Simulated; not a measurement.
Reactions of CCl$_{3}$NSn, SMILES `N#[C][Sn]([Cl])([Cl])[Cl]`.

Isolated molecules relaxed with PBE0-D4/def2-TZVP; ΔE leaves out vibrations. CBS: MP2 limit from def2 TZ/QZ plus the TZ coupled-cluster correction, frozen cores. This one scheme is used for every species. Functionals use def2-TZVPP. Elements past krypton have def2 core potentials. For I, Sn outer-core shells are correlated without core-valence functions, which leaves a few kJ/mol of doubt a bond. Each species was taken in one conformer, which may not be the lowest.

| reaction | HF/CBS(def2) (eV) | PBE-D4 (eV) | ωB97X-V (eV) | B2PLYP (eV) | CCSD(T)/CBS(def2) (eV) |
| --- | --- | --- | --- | --- | --- |
| `N#[C][Sn]([Cl])([Cl])[Cl]` + `OBO` → `N#COBO` + `[Cl][SnH]([Cl])[Cl]` | 0.87 | 0.79 | 0.89 | 0.95 | 1.08 |
| `N#[C][Sn]([Cl])([Cl])[Cl]` + `Clc1cccs1` → `[Cl][Sn]([Cl])([Cl])[Cl]` + `N#Cc1cccs1` | -1.63 | -1.61 | -1.50 | -1.56 | -1.48 |
| `N#[C][Sn]([Cl])([Cl])[Cl]` + H₂ → `[Cl][SnH]([Cl])[Cl]` + `C#N` | -0.42 | -0.24 | -0.26 | -0.26 | -0.20 |
| `N#[C][Sn]([Cl])([Cl])[Cl]` + CH₃OH → `COC#N` + `[Cl][SnH]([Cl])[Cl]` | 0.60 | 0.47 | 0.58 | 0.63 | 0.78 |
| `N#[C][Sn]([Cl])([Cl])[Cl]` + `FC(F)(F)CI` → `[Cl][Sn]([Cl])([Cl])[I]` + `N#CCC(F)(F)F` | -1.52 | -1.49 | -1.40 | -1.41 | -1.37 |
| `N#[C][Sn]([Cl])([Cl])[Cl]` + `F[SiH](F)Cl` → `[F][Sn]([Cl])([Cl])[Cl]` + `N#C[SiH](F)Cl` | 0.89 | 0.69 | 0.79 | 0.82 | 0.86 |
| `N#[C][Sn]([Cl])([Cl])[Cl]` + H–F → `[F][Sn]([Cl])([Cl])[Cl]` + `C#N` | -0.58 | -0.48 | -0.51 | -0.49 | -0.40 |
| `N#[C][Sn]([Cl])([Cl])[Cl]` + `CC(C)N` → `CC(C)[NH][Sn]([Cl])([Cl])[Cl]` + `C#N` | 0.06 | -0.16 | -0.14 | -0.09 | -0.19 |

Largest T1 diagnostic: 0.015, for `N#COBO`.

Wall times of runs on species here (2 to 16 atoms): PBE-D4/def2-TZVPP single point (20 runs), 0.1 to 3.6 s each on 2 to 4 threads, plus one NVIDIA H100 GPU for one of the runs; PBE0-D4/def2-TZVP vibrational analysis (18 runs), 0.15 s to 3.5 min each on 2 to 4 threads, plus one NVIDIA H100 GPU for 3 of the runs. They ran on various AMD EPYC, Arm Neoverse and Intel Xeon processors (where recorded). Some hosts and some GPUs were shared, so the times are rough. The program was a development build.
